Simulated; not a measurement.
Relaxations of different proposals for one formula. InH2. Multiplicity 2 throughout.

Method: frozen-core CCSD(T)/def2-TZVP with def2 ECPs, unrestricted.

```
      start                                                                                                                                    first stationary point         final structure  point group  ΔE (kcal/mol)
-  --------  --------------------------------------------------------------------------------------------------------------------------------------------------------  ----------------------  -----------  -------------
A    linear  first-order saddle (D∞h; linear; against the end: H–In 1.67 against 1.75 Å; sorted bond angles differing by up to 59°, perhaps another electronic state)  same bonds, bent, 121°          C2v            0.0
B  bent 120                                                                                                                                                   minimum  same bonds, bent, 121°          C2v            0.0
C  bent 150                                                                                                                                                   minimum  same bonds, bent, 121°          C2v            0.0
D   bent 90                                                                                                                                                   minimum  same bonds, bent, 121°          C2v            0.0
```

A symmetric start tends to keep its symmetry and may stop on a saddle point; such points were followed down their imaginary modes. ΔE is the electronic energy of the final structure above the lowest one found. Bonds are judged by distance (1.2 times the sum of covalent radii, 1.32 for bridging hydrogen, 1.5 where pieces are held stiffly; atoms across a flat four-ring of two O, N, S or halogen bridges, and doubly bridged s-block atoms, are not joined). An optimiser finds the nearest stationary point, so a lower structure may exist.
Frozen orbitals beyond the core potentials: 4. Spin–orbit coupling is left out, which matters for heavy atoms.
A: Runs at its linear first point give bends that are not degenerate, as for one component of a Π or Δ state.
